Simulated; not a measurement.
# Energy profile

The step: C₂H₈SSi (C[SiH](C)S) → C₂H₆Si (C[Si]C) + H₂S (still joined by a long Si–S bond); bonds formed: S2–H3; bonds broken: Si1–H3; bonds weakened to dative contacts: Si1–S2 (atoms numbered as in the saddle structure below).

Si1  (-0.382, -0.341, 0.779)
S2  (1.312, -1.832, -0.635)
H3  (0.549, -1.959, 0.593)
C4  (0.661, 1.240, 0.699)
C5  (-1.561, -0.153, -0.694)
H6  (2.369, -1.404, 0.074)
H7  (0.035, 2.055, 1.086)
H8  (1.546, 1.191, 1.336)
H9  (0.959, 1.504, -0.319)
H10  (-2.381, 0.498, -0.366)
H11  (-1.095, 0.307, -1.569)
H12  (-2.012, -1.104, -0.984)
(Å)

Electronic energies by CCSD(T) at an estimated basis limit (MP2 extrapolated from triple and quadruple zeta, plus CCSD(T) − MP2 in triple zeta), on PBE0-D4/def2-TZVP structures; C$_{2}$H$_{8}$SSi, closed shell; no counterpoise correction. Computed with an electronic-structure code (basis: def2-TZVPP and def2-QZVPP); correlated methods freeze the cores. Extrapolation: Hartree–Fock as exp(−7.88 √X), correlation as X^−2.97.

(1) Give the profile in eV, counted from the start structure. (An estimate is asked for; the value comes from the calculation.)

T1 diagnostic: at most 0.014. The restricted Hartree–Fock reference is unstable towards an unrestricted one at one or more of these structures.

Answers

(1) By the calculation:
| point | eV |
| --- | --- |
| start structure | 0.000 |
| saddle | 3.024 |
| end structure | 2.697 |
| separated: C$_{2}$H$_{6}$Si (linked as [CH3][Si][CH3]; Si1, C4, C5, H7, H8, H9, H10, H11, H12; singlet) + H$_{2}$S (S2, H3, H6; singlet) | 3.074 |

Losses and insertions of silylenes and their heavier kin drive the gas-phase chemistry of silicon and germanium vapour deposition.

For scale, one of the runs: CCSD(T)/def2-TZVPP, 258 basis functions, launched by `dft run in.yaml --threads 4 --pin off --events-out ev --progress --plain --max-ram 9574MiB`. Hardware: 4 CPU threads of an AMD EPYC 9R45, shared host. Wall time 38 s; peak host memory 5.6 GiB.
